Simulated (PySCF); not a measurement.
Ga(H)2(Me)(OH2) (CH7GaO), SMILES O.[CH3][GaH2] (of its parts, which are bonded in the computed structure), neutral, multiplicity 1.

The structure is a stationary point at ωB97X-D3(BJ)/def2-SVP. The structure was generated by enumeration; whether it is a known compound was not checked.

These are PySCF with ωB97X-D3(BJ)/def2-SVP values and carry that method's errors.

Frequencies are harmonic and unscaled.

| mode | ν (cm⁻¹) | IR (km/mol) | moving atoms (share of kinetic energy) |
|---|---|---|---|
| 1 | 75 | 44.1 | H 97 % |
| 2 | 81 | 9.4 | H 95 % |
| 3 | 129 | 3.8 | C 30 %, O 28 %, H 27 %, Ga 15 % |
| 4 | 277 | 31.3 | O 73 %, Ga 20 % |
| 5 | 339 | 14.4 | H 97 % |
| 6 | 430 | 307.7 | H 88 %, O 11 % |
| 7 | 436 | 20.2 | H 99 % |
| 8 | 580 | 25.2 | C 60 %, H 24 %, Ga 16 % |
| 9 | 637 | 45.0 | H 85 %, C 9 % |
| 10 | 646 | 17.5 | H 91 % |
| 11 | 767 | 176.0 | H 88 %, C 8 % |
| 12 | 778 | 81.9 | H 79 %, C 18 % |
| 13 | 781 | 187.8 | H 95 % |
| 14 | 1241 | 11.5 | H 80 %, C 20 % |
| 15 | 1445 | 0.6 | H 96 % |
| 16 | 1447 | 1.7 | H 95 % |
| 17 | 1617 | 74.4 | H 93 % |
| 18 | 1909 | 377.7 | H 98 % |
| 19 | 1932 | 172.4 | H 99 % |
| 20 | 3059 | 11.2 | H 97 % |
| 21 | 3153 | 13.8 | H 91 %, C 9 % |
| 22 | 3166 | 13.7 | H 91 %, C 9 % |
| 23 | 3840 | 80.2 | H 96 % |
| 24 | 3933 | 128.5 | H 93 % |
